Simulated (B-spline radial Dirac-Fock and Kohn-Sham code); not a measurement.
# L1 emission of Fm⁶⁺

System: fermium as Fm⁶⁺, [Rn] 5f8.

Input of the calculation (task.json; shells as n, l, electrons):

```json
{"items": [{
  "Z": 100,
  "q": 6,
  "cfg": [[1, 0, 2], [2, 0, 2], [2, 1, 6], [3, 0, 2], [3, 1, 6], [3, 2, 10], [4, 0, 2], [4, 1, 6], [4, 2, 10], [4, 3, 14], [5, 0, 2], [5, 1, 6], [5, 2, 10], [5, 3, 8], [6, 0, 2], [6, 1, 6]],
  "A": 257,
  "rrms": 5.8852,
  "do": ["binding", "quiet", "decay"],
  "holes": ["K", "L1", "L2", "L3", "M1", "M2", "M3", "M4", "M5", "N1", "N2", "N3", "N4", "N5", "N6", "N7"]
}]}
```

Command: `python xray_run.py task.json out`

Level of theory: a relativistic independent-particle model: LDA orbitals of the hole state, radiative multipoles to third order, Auger rates from the Coulomb interaction with a continuum orbital, Dirac-Fock energies; a radial atomic solver.

```csv
line,multipole,energy (eV),width (meV),share (%)
L1-L3,E1,6718.0,334,8.78
L1-M2,E1,20797.9,1380,36.2
L1-M3,E1,22167.8,938,24.7
L1-M4,E2,22828.6,76.0,2.00
L1-M5,E2,23088.9,112,2.96
L1-N2,E1,25824.2,380,10.0
L1-N3,E1,26199.4,313,8.24
L1-N4,E2,26512.3,13.7,0.360
L1-N5,E2,26578.9,22.1,0.582
L1-N7,E3,27010.5,0.414,0.0109
L1-O2,E1,27212.4,102,2.68
L1-O3,E1,27308.8,86.2,2.27
L1-O4,E2,27435.1,2.86,0.0752
L1-O5,E2,27449.8,4.69,0.123
L1-P2,E1,27564.2,21.4,0.563
L1-P3,E1,27584.2,17.7,0.466
```

The listed lines hold 100.0 % of the radiative rate. The radiative width is 3.80 eV in the length form and 3.84 eV in the velocity form; the two differ because the transition energies are not eigenvalue differences of the potential that gave the orbitals.
